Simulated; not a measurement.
Task: Coulomb parameter of the 6d shell of neutral seaborgium in the model configuration [Rn] 5f14 6d4.5 7s1.5, as a second difference U = [E(n + 0.25) + E(n - 0.25) - 2 E(n)] / (0.25)^2 with all orbitals relaxed. "Bare": the charge of the atom changes with n. "Screened": the 7s shell takes up the change at fixed total charge, which measures U(6d,6d) + U(7s,7s) - 2 U(6d,7s). Calculated with a radial shooting solver on a logarithmic mesh with Libxc functionals: Dirac Kohn-Sham, LDA (Slater exchange, Perdew-Wang correlation), spin-unpolarised, spherical densities, point nucleus; open shells are shared between the two j in proportion to 2j + 1. Estimate both.

Result: U(bare) = 7.044 eV, U(screened by 7s) = 0.230 eV. The step up makes a negative ion, whose loosely bound charge lowers the bare value.

Time and hardware: 5 timed runs behind this took 0.26 to 0.27 s of wall time each (median 0.26 s), on one thread (processor not recorded).
